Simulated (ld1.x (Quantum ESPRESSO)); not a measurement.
# Hf: ultrasoft pseudisation with PBE, scalar-relativistic reference atom.

The input file (ld1.x (Quantum ESPRESSO) 7.5):

```
&input
   title='Hf', zed=72., rel=1, dft='PBE', iswitch=3,
   config='[Xe] 4f14 5d2 6s1 6p0',
   nld=3, rlderiv=2.45, eminld=-7.0, emaxld=5.0, deld=0.02
 /
 &inputp
   pseudotype=3, tm=.true., lloc=-1, rcloc=1.30,
   nlcc=.false.,
   which_augfun='PSQ', rmatch_augfun=1.30,
   file_pseudopw='Hf.UPF', file_wfcaegen='ae.wfc', file_wfcncgen='nc.wfc', file_beta='beta', file_chi='chi', file_wfcusgen='us.wfc'
 /
6
5S  1  0   2.00   0.00  1.45  1.70  0.0
6S  2  0   1.00   0.00  1.45  1.70  0.0
5P  2  1   6.00   0.00  1.75  2.05  0.0
6P  3  1   0.00   0.00  1.75  2.05  0.0
5D  3  2   2.00   0.00  2.00  2.25  0.0
5D  3  2   0.00   4.65  2.00  2.25  0.0
 &test
   configts(1)='5s2 5p6 5d2 6s1 6p0'
 /
```

Command:

```bash
ld1.x < Hf.in > Hf.out
```

Resulting log (shortened: banner, matrices, multipoles, cross overlaps and the repeated all-electron block are left out):

```
[... start of the log left out ...]
     s(3P/3P) =  1.000000  <r> =   0.2085  <r2> =    0.0504  r(max) =   0.1893
     s(4S/4S) =  1.000000  <r> =   0.4682  <r2> =    0.2475  r(max) =   0.4375
     s(4P/4P) =  1.000000  <r> =   0.4976  <r2> =    0.2818  r(max) =   0.4599
     s(3D/3D) =  1.000000  <r> =   0.1890  <r2> =    0.0419  r(max) =   0.1550
     s(5S/5S) =  1.000000  <r> =   1.1351  <r2> =    1.4501  r(max) =   1.0109
     s(5P/5P) =  1.000000  <r> =   1.3415  <r2> =    2.0468  r(max) =   1.1599
     s(4D/4D) =  1.000000  <r> =   0.5351  <r2> =    0.3323  r(max) =   0.4716
     s(4F/4F) =  1.000000  <r> =   0.6771  <r2> =    0.5946  r(max) =   0.4542
     s(5D/5D) =  1.000000  <r> =   2.2758  <r2> =    6.2495  r(max) =   1.6667
     s(6S/6S) =  1.000000  <r> =   3.2016  <r2> =   11.5587  r(max) =   2.7825
     s(6P/6P) =  1.000000  <r> =   4.2160  <r2> =   20.0989  r(max) =   3.6177

     ------------------------ End of All-electron run ------------------------

     --------------------- Generating US pseudopotential ---------------------

      Generating local potential from pseudized AE potential:
      Matching radius rcloc =   1.3000

      Local pseudo, rcloc= 1.314 Estimated cut-off energy=    14.23 Ry
      Wfc-us  5S rcutus= 1.688  Estimated cut-off energy=    18.96 Ry
      Wfc-us  6S rcutus= 1.688  Estimated cut-off energy=    37.37 Ry
      Wfc-us  5P rcutus= 2.061  Estimated cut-off energy=    19.99 Ry
      Wfc-us  6P rcutus= 2.061  Estimated cut-off energy=    36.81 Ry
      Wfc-us  5D rcutus= 2.278  Estimated cut-off energy=    21.97 Ry
      Wfc-us  5D rcutus= 2.278  Estimated cut-off energy=    21.18 Ry

     Q pseudized with Bessel functions
     Expected ecutrho=     412.0213 due to l1=  0   l2=  0

 %%%%%%%%%%%%%%%%%%%%%%%%%%%%%%%%%%%%%%%%%%%%%%%%%%%%%%%%%%%%%%%%%%%%%%%%%%%%%%
     Error in routine chargeps (1):
     negative rho
 %%%%%%%%%%%%%%%%%%%%%%%%%%%%%%%%%%%%%%%%%%%%%%%%%%%%%%%%%%%%%%%%%%%%%%%%%%%%%%

     stopping ...
```

The run stopped because the spherical valence density built from the smooth waves and the augmentation charge turned negative at some radius.

The run took about 0.27 s on one core of a shared server CPU.
